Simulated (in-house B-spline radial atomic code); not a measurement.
The outermost shell (largest non-relativistic mean radius) with and without relativity; Dirac values are averaged over j. Computed with an all-electron radial atomic-structure program (B-spline basis): non-relativistic Hartree-Fock and Dirac-Hartree-Fock, averages of the configuration (point nuclei without relativity, finite nuclei with it).

| ion | configuration | outermost shell | radius non-relativistic (bohr) | radius Dirac (bohr) | radius change (%) | level non-relativistic (eV) | level Dirac (eV) | spin-orbit splitting (eV) |
| --- | --- | --- | --- | --- | --- | --- | --- | --- |
| B | [He] 2s2 2p1 | 2p | 2.2048 | 2.205 | 0.011121 | -8.432 | -8.4288 | 0.0025293 |
| Ne | [He] 2s2 2p6 | ? | ? | ? | ? | ? | ? | ? |
| Ca | [Ar] 4s2 | 4s | 4.2185 | 4.2021 | -0.38902 | -5.321 | -5.3419 | - |
| Zn | [Ar] 3d10 4s2 | ? | ? | ? | ? | ? | ? | ? |
| Cd | [Kr] 4d10 5s2 | 5s | 3.2375 | 3.0888 | -4.5928 | -7.207 | -7.6584 | - |
| Ba | [Xe] 6s2 | 6s | 5.2568 | 5.0834 | -3.299 | -4.287 | -4.4402 | - |
| Ir | [Xe] 4f14 5d7 6s2 | 6s | 3.5237 | 3.0796 | -12.604 | -6.710 | -8.1462 | - |
| Fr | [Rn] 7s1 | 7s | 6.6297 | 5.9221 | -10.674 | -3.209 | -3.6112 | - |
| Pu | [Rn] 5f6 7s2 | 7s | 5.1773 | 4.4608 | -13.839 | -4.360 | -5.1388 | - |
| No | [Rn] 5f14 7s2 | 7s | 4.8642 | 4.0298 | -17.153 | -4.639 | -5.6962 | - |
| Rf | [Rn] 5f14 6d2 7s2 | ? | ? | ? | ? | ? | ? | ? |
| Ds | [Rn] 5f14 6d9 7s1 | 7s | 4.117 | 2.7152 | -34.05 | -5.393 | -10.841 | - |

Q: Fill in the row of Ne.

A: outermost shell: 2p; radius non-relativistic (bohr): 0.96527; radius Dirac (bohr): 0.96514; radius change (%): -0.013322; level non-relativistic (eV): -23.141; level Dirac (eV): -23.124; spin-orbit splitting (eV): 0.12414.

Q: Fill in the row of Zn.

A: outermost shell: 4s; radius non-relativistic (bohr): 2.8977; radius Dirac (bohr): 2.8484; radius change (%): -1.7031; level non-relativistic (eV): -7.960; level Dirac (eV): -8.1263.

Q: Fill in the row of Rf.

A: outermost shell: 7s; radius non-relativistic (bohr): 4.4116; radius Dirac (bohr): 3.4545; radius change (%): -21.693; level non-relativistic (eV): -5.253; level Dirac (eV): -7.4442.

Cost: 24 timed runs behind this took 0.03 to 2.5 s of wall time each (median 0.54 s), on one thread (processor not recorded).
